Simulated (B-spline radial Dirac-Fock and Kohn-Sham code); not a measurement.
**Photoemission from Rn⁶⁺ at Cu Kα (8047.8 eV), detector at θ = 60°, φ = 180°**

System: the Rn⁶⁺ ion in the configuration [Xe] 4f14 5d10 6s2. The computed values come from a radial atomic solver: Dirac-Hartree-Slater photoionisation with a Latter tail; cross sections with all multipoles, angular parameters from the dipole term and its interference with E2. Thresholds are orbital energies of the model. For linearly polarised light dσ/dΩ = σ/(4π) [1 + β P₂(cos θ) + (δ + γ cos²θ) sin θ cos φ], with θ from the polarisation vector and φ the angle between the beam and the projection of the electron momentum on the plane normal to the polarisation. The dipole factor is 1 + βP₂ and the non-dipole term is the rest of the bracket. Open shells are filled statistically over j.

```
subshell  threshold (eV)  σ (kb)     β      γ       δ  dipole factor  non-dipole term  dσ/dΩ (kb/sr)
      3s          4523.0    6.86  1.87   0.33  -0.004          0.766           -0.067          0.382
   3p1/2          4223.2    9.96  1.58   0.01  -0.001          0.803            0.000          0.637
   3p3/2          3592.5    19.0  1.67  -0.01   0.021          0.792           -0.016           1.17
   3d3/2          3096.2    15.0  1.31   0.72   0.126          0.837           -0.264          0.684
   3d5/2          2963.4    19.6  1.23   0.81   0.128          0.847           -0.287          0.872
      4s          1147.4    2.08  1.89  -0.06  -0.005          0.764           +0.018          0.129
   4p1/2          1013.3    2.60  1.66   0.14  -0.007          0.792           -0.024          0.159
   4p3/2           853.7    4.67  1.76   0.19   0.019          0.780           -0.059          0.268
   4d3/2           633.8    3.04  1.36   0.98   0.104          0.829           -0.303          0.127
   4d5/2           603.7    3.94  1.23   1.02   0.116          0.846           -0.322          0.165
   4f5/2           315.1   0.528  0.85   1.42   0.331          0.894           -0.593         0.0127
   4f7/2           307.7   0.642  0.81   1.41   0.342          0.899           -0.602         0.0152
      5s           285.2   0.507  1.89  -0.11  -0.005          0.764           +0.027         0.0319
   5p1/2           235.7   0.570  1.67   0.18  -0.007          0.791           -0.034         0.0343
   5p3/2           201.3   0.992  1.77   0.25   0.019          0.779           -0.069         0.0560
   5d3/2           128.7   0.493  1.37   1.03   0.100          0.829           -0.309         0.0204
   5d5/2           123.7   0.635  1.22   1.06   0.113          0.847           -0.327         0.0263
      6s           91.38   0.108  1.89  -0.12  -0.005          0.764           +0.029        0.00679
```
